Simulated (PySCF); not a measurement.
HS, charge -1, singlet, at a GFN2-xTB geometry (a state made from the parent by changing its charge). Base run: HF/3-21G in PySCF.

Input for PySCF:
```python
from pyscf import gto, scf

mol = gto.Mole()
mol.atom = '''
    S    -0.000000   -0.000000   -0.078642
    H     0.000000    0.000000    1.258277
'''
mol.basis = '3-21g'
mol.charge = -1
mol.spin = 0
mol.verbose = 4
mol.build()

mf = scf.RHF(mol)
mf.kernel()
mf.analyze()
```

Each row names what was changed in the base input (with any setting that the change needs).

```
change                                                                            ΔE vs base (mEh)  SCF cycles
--------------------------------------------------------------------------------  ----------------  ----------
base                                                                                         0.000           7
level_shift = 0.3 (with mf.max_cycle = 100)                                                  0.000          10
DIIS = EDIIS                                                                                 0.000          14
solver = newton                                                                              0.000           -
init_guess = sap                                                                             0.000           6
diis = off; damp = 0.3 (with mf.diis_start_cycle = 200; with mf.max_cycle = 150)             0.000          13
conv_tol = 1e-11                                                                             0.000           8
diis = off; damp = 0.6 (with mf.diis_start_cycle = 200; with mf.max_cycle = 150)             0.000          24
init_guess = huckel                                                                          0.000           7
level_shift = 0.1 (with mf.max_cycle = 100)                                                  0.000           8
init_guess = atom                                                                            0.000           7
damp = 0.5; diis_start_cycle = 5                                                             0.000           9
solver = newton; init_guess = 1e                                                             0.000           -
```
